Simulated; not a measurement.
Results of a calculation; reference values are marked as such.
Question: Ionisation of Fr3+, [Hg] 6p4, to Fr4+, [Hg] 6p3, under several functionals. Dirac Kohn-Sham, spin-unpolarised, spherical densities, finite nucleus; open shells fill j = l - 1/2 first; a radial shooting solver on a logarithmic mesh with Libxc functionals. Known Delta-SCF values: LDA (Slater exchange, Perdew-Zunger correlation) 40.403 eV. What does OLYP give, and what is its highest occupied eigenvalue?

Answer: 40.011 eV by Delta-SCF; the 6p3/2 eigenvalue is -34.947 eV. NIST: 39 eV (theoretical).

Beside tabulated values, note that spin-unpolarised runs miss the spin-polarisation part of the exchange energy of open shells.

Run times: 18 timed runs behind this needed 0.21 to 0.24 s of wall time each (median 0.22 s), on one thread (processor not recorded).
